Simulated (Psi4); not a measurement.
H₄Al₂F₂, singlet, at a GFN2-xTB geometry (such geometries of metal compounds can be far from the true shape); Psi4 with CAM-B3LYP/6-31G**.

Here is a job for Psi4.
```
memory 2 GB

molecule mol {
0 1
Al    1.401670   -0.001643   -0.008361
Al   -1.401670    0.001643    0.008361
F     0.001292    1.171612   -0.013612
H     2.061320    0.013645    1.370045
H     2.044792   -0.018457   -1.394538
F    -0.001292   -1.171612    0.013612
H    -2.044792    0.018457    1.394538
H    -2.061320   -0.013645   -1.370045
}

set {
  basis 6-31g**
  reference rks
}

energy('cam-b3lyp')
print_variables()
```

It wrote (shortened):

```
   => Loading Basis Set <=

    Name: 6-31G**
    Role: ORBITAL
    Keyword: BASIS

         ---------------------------------------------------------
                                   SCF
               by Justin Turney, Rob Parrish, Andy Simmonett
                          and Daniel G. A. Smith
                              RKS Reference
         ---------------------------------------------------------

  ==> Geometry <==

    Molecular point group: ci
    Full point group: Ci

    Geometry (in Angstrom), charge = 0, multiplicity = 1:

       Center              X                  Y                   Z               Mass
    ------------   -----------------  -----------------  -----------------  -----------------
         AL           1.401670000000    -0.001643000000    -0.008361000000    26.981538530000
         AL          -1.401670000000     0.001643000000     0.008361000000    26.981538530000
         F            0.001292000000     1.171612000000    -0.013612000000    18.998403162730
         H            2.061320000000     0.013645000000     1.370045000000     1.007825032230
         H            2.044792000000    -0.018457000000    -1.394538000000     1.007825032230
         F           -0.001292000000    -1.171612000000     0.013612000000    18.998403162730
         H           -2.044792000000     0.018457000000     1.394538000000     1.007825032230
         H           -2.061320000000    -0.013645000000    -1.370045000000     1.007825032230

  Running in ci symmetry.

  Rotational constants: A =      0.28158  B =      0.12896  C =      0.09623 [cm^-1]
  Rotational constants: A =   8441.49895  B =   3866.09527  C =   2884.89454 [MHz]
  Nuclear repulsion =  225.920267745800061

  Charge       = 0
  Multiplicity = 1
  Electrons    = 48
  Nalpha       = 24
  Nbeta        = 24

  ==> Algorithm <==

  SCF Algorithm Type is DF.
  DIIS enabled.
  MOM disabled.
  Fractional occupation disabled.
  Guess Type is SAD.
  Energy threshold   = 1.00e-06
  Density threshold  = 1.00e-06
  Integral threshold = 1.00e-12

  ==> Primary Basis <==

  Basis Set: 6-31G**
    Blend: 6-31G**
    Number of shells: 40
    Number of basis functions: 88
    Number of Cartesian functions: 88
    Spherical Harmonics?: false
    Max angular momentum: 2

  ==> DFT Potential <==

   => LibXC <=

    Version 7.1.2
    S. Lehtola, C. Steigemann, M. J. T. Oliveira, and M. A. L. Marques,  SoftwareX 7, 1–5 (2018) (10.1016/j.softx.2017.11.002)

[...]
   @DF-RKS iter   2:  -686.97098537502882    1.39020e-02   8.83250e-03 ADIIS/DIIS
   @DF-RKS iter   3:  -687.05792491931925   -8.69395e-02   2.78086e-04 ADIIS/DIIS
   @DF-RKS iter   4:  -687.05806412551965   -1.39206e-04   5.43853e-05 DIIS
   @DF-RKS iter   5:  -687.05806855223989   -4.42672e-06   8.02141e-06 DIIS
   @DF-RKS iter   6:  -687.05806867548438   -1.23244e-07   7.16676e-07 DIIS
  Energy and wave function converged.

  ==> Post-Iterations <==

   Electrons on quadrature grid:
      Ntotal   =   48.0000718329 ; deviation = 7.183e-05

    Orbital Energies [Eh]
    ---------------------

    Doubly Occupied:

[...]
    Virtual:

[...]
      44Ag     4.705894

    Final Occupation by Irrep:
             Ag    Au
    DOCC [    12,   12 ]
    NA   [    12,   12 ]
    NB   [    12,   12 ]

  @DF-RKS Final Energy:  -687.05806867548438

   => Energetics <=

    Nuclear Repulsion Energy =            225.9202677458000608
    One-Electron Energy =               -1405.5337582723989271
    Two-Electron Energy =                 537.5390190539770856
    DFT Exchange-Correlation Energy =     -44.9835972028624766
    Empirical Dispersion Energy =           0.0000000000000000
    VV10 Nonlocal Energy =                  0.0000000000000000
    Total Energy =                       -687.0580686754843782

Computation Completed

Properties will be evaluated at   0.000000,   0.000000,   0.000000 [a0]

Properties computed using the SCF density matrix

 Multipole Moments:

 ------------------------------------------------------------------------------------
     Multipole            Electronic (a.u.)      Nuclear  (a.u.)        Total (a.u.)
 ------------------------------------------------------------------------------------

 L = 1.  Multiply by 2.5417464519 to convert [e a0] to [Debye]
 Dipole X            :          0.0000000            0.0000000            0.0000000
 Dipole Y            :          0.0000000            0.0000000            0.0000000
 Dipole Z            :          0.0000000            0.0000000            0.0000000
 Magnitude           :                                                    0.0000000

 ------------------------------------------------------------------------------------

  Variable Map:
  ----------------------------------------------------------------------------
[...]
  Array Variable Map:
  ----------------------------------------------------------------------------
[...]
[...]
```
